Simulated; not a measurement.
The numbers below are computed, except where a source is named.
Species: Cs2+. Configuration: [Kr] 4d10 5s2 5p5 (the NIST ground configuration).

Level of theory: scalar-relativistic Kohn-Sham, LDA (Slater exchange, Perdew-Wang correlation), spin-polarised, spherical densities, finite nucleus; open shells are filled with parallel spins first (spin-orbit coupling, left out, can overturn this in heavy ions); Fermi nuclear charge, rms radius 4.8041 fm (a radial shooting solver on a logarithmic mesh with Libxc functionals).

Energy parts (hartree):
total: -7779.5224
kinetic: 8193.9704
electron-nucleus: -18798.6934
Hartree: 3010.5537
exchange-correlation: -185.3532

Orbitals (lengths in bohr, moments of r in powers of bohr; r(90%) holds 90 % of the orbital's charge):
| orbital | occ. | eigenvalue (hartree) | r(90%) |
|---|---|---|---|
| 1s up | 1 | -1314.729 | 0.0470 |
| 1s down | 1 | -1314.727 | 0.0470 |
| 2s up | 1 | -206.8053 | 0.173 |
| 2s down | 1 | -206.8041 | 0.173 |
| 2p up | 3 | -185.6924 | 0.160 |
| 2p down | 3 | -185.6908 | 0.160 |
| 3s up | 1 | -43.47641 | 0.440 |
| 3s down | 1 | -43.47463 | 0.440 |
| 3p up | 3 | -36.67957 | 0.446 |
| 3p down | 3 | -36.67764 | 0.446 |
| 3d up | 5 | -26.67070 | 0.429 |
| 3d down | 5 | -26.66887 | 0.429 |
| 4s up | 1 | -8.70272 | 1.00 |
| 4s down | 1 | -8.69895 | 1.00 |
| 4p up | 3 | -6.52606 | 1.08 |
| 4p down | 3 | -6.52193 | 1.08 |
| 4d up | 5 | -3.35600 | 1.27 |
| 4d down | 5 | -3.35018 | 1.26 |
| 5s up | 1 | -1.58741 | 2.45 |
| 5s down | 1 | -1.56326 | 2.45 |
| 5p up | 3 | -1.07549 | 2.89 |
| 5p down | 2 | -1.05144 | 2.90 |

The highest occupied level is 5p down at -28.611 eV. Spin moment in Bohr magnetons: 1.

Run time: the calculation behind this took 0.19 s of wall time on one thread (processor not recorded).
